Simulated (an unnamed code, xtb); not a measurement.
C2H4Si2: which of two structures lies lower

Structure X is `C1=C[SiH2][Si]1`, a singlet and structure Y is a singlet given by its coordinates. Both are isolated molecules in the gas phase, relaxed with r2SCAN-D4/def2-SVP.

X (Å):

```yaml
atoms:
  - { symbol: C, position_ang: [-1.5948, 0.1753, -0.4357] }
  - { symbol: C, position_ang: [-0.8900, 0.3143, -1.6182] }
  - { symbol: Si, position_ang: [-0.2468, -0.7133, 0.4672] }
  - { symbol: Si, position_ang: [0.8362, 0.7650, -1.0600] }
  - { symbol: H, position_ang: [-2.6904, 0.1388, -0.3582] }
  - { symbol: H, position_ang: [1.9895, 0.4238, -1.9484] }
  - { symbol: H, position_ang: [0.9038, 2.1984, -0.6609] }
  - { symbol: H, position_ang: [-1.3093, 0.0958, -2.6154] }
```

Y (Å):

```xyz
8

C    -1.2509    0.3826   -1.2436
C    -0.0926   -0.4103   -0.7562
Si   -1.9021    1.9298   -0.4892
Si    0.3579    1.4479   -0.5684
H    -1.5950    0.1659   -2.2702
H     1.2143    1.9404   -1.7029
H     0.4140   -1.0547   -1.4892
H    -0.2009   -0.8957    0.2214
```

Close contacts (Å): C1–C2 1.49, C1–Si3 1.84, C1–Si4 2.04, C2–Si4 1.92, Si3–Si4 2.31, C1–H5 1.10, C2–H7 1.10, C2–H8 1.10, Si4–H6 1.50.

Energies in hartree; the thermal terms are from r2SCAN-D4/def2-SVP harmonic frequencies (ideal gas, rigid rotor, one conformer each, 298.15 K, 1 atm) and include the zero-point energy:

```
                               X           Y
E, CCSD(T)/def2-TZVP  −656.474304  −656.474634
   zero-point energy     0.048297     0.051049
        H(298 K) − E     0.054179     0.056775
        G(298 K) − E     0.020415     0.023302
```

Question: Work out ΔE, ΔE₀, ΔH and ΔG for X → Y in kcal/mol (1 Eh = 627.51 kcal/mol) and the equilibrium ratio [Y]/[X].

Answer: 1. ΔE = −656.474634 − (−656.474304) = −0.000330 Eh = −0.21 kcal/mol.
2. ΔE₀ = ΔE + ΔZPE = −0.000330 + (+0.002752) Eh = +1.52 kcal/mol.
3. ΔH = ΔE + (+0.002596) Eh = +1.42 kcal/mol.
4. ΔG = ΔE + (+0.002887) Eh = +1.60 kcal/mol, so ΔS = (ΔH − ΔG)/T = −2.6 J/(mol K).
5. kT = 0.9442 mEh, so K = [Y]/[X] = exp(−ΔG/kT) = exp(−2.71) ≈ 0.067.

Structure X is favoured at this temperature, against the order of the electronic energies. An error of 1 kcal/mol in ΔG would change K by a factor of 5.4. Mirror images and further conformers aren't counted.

Other levels gave ΔE = −2.7 (r2SCAN-D4/def2-SVP); +9.0 (HF/def2-TZVP); −3.3 (MP2/def2-TZVP) kcal/mol. The correlated steps freeze 12 core orbitals. Programs: unnamed code.

The unnamed code was a development build.
